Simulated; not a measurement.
Other settings, tried on Al(CO)F3 (AlCOF3).

```yaml
crystal:
  periodic: [false, false, false]
  atoms:
    - {symbol: Al, position_ang: [-0.001766, 0.014799, -0.814601]}
    - {symbol: C, position_ang: [0.004756, -0.022777, 1.352428]}
    - {symbol: O, position_ang: [0.005387, -0.044763, 2.476401]}
    - {symbol: F, position_ang: [1.644933, 0.024322, -1.012633]}
    - {symbol: F, position_ang: [-0.832609, 1.441006, -0.978428]}
    - {symbol: F, position_ang: [-0.820692, -1.412588, -1.023158]}
basis:
  gaussian: {orbitals: "6-31++G**"}
hamiltonian: {xc: {name: PBE-QIDH}}
```

```sh
$ dft run in.yaml --threads 4 --pin off --events-out ev --progress --plain --max-ram 3916MiB
```

It prints (some lines left out):

```
Functional definition: PBE-QIDH
966 factors; integrals over basis functions are off by at most 7.5e-4 eV
mean field evaluation 1: about -17802.0697 eV, gradient 5.8e1 eV
mean field evaluation 2: about -17802.4406 eV, gradient 5.9e1 eV
mean field evaluation 4: about -17807.7817 eV, gradient 6.1e0 eV
mean field evaluation 8: about -17807.8695 eV, gradient 4.6e-1 eV
mean field evaluation 16: about -17807.8699 eV, gradient 5.3e-5 eV
mean field -17807.86987487 eV, -654.4271472936 hartree, gradient 3.7e-6 eV, S^2 0.000000; 0 other end points of the search recorded, 0 dependent functions left out
10 core orbitals not correlated: weight in the atoms' cores, before any rotation towards them, 1.000 or more for the frozen orbitals, at most 0.000 for the correlated occupied ones
reference -17807.86989840 eV, -654.4271481584 hartree; 17, 17 occupied and 91, 91 virtual orbitals, 966 factors
second order -27.31494364 eV of doubles, -0.00000000 eV of singles
Total energy: -17816.97487961 eV, -654.7617500464 hartree
```

It took 1.6 s on 4 threads of Intel Xeon on a shared host.

The 6-31G sets use Cartesian d functions. Correlated methods freeze 10 core orbitals.
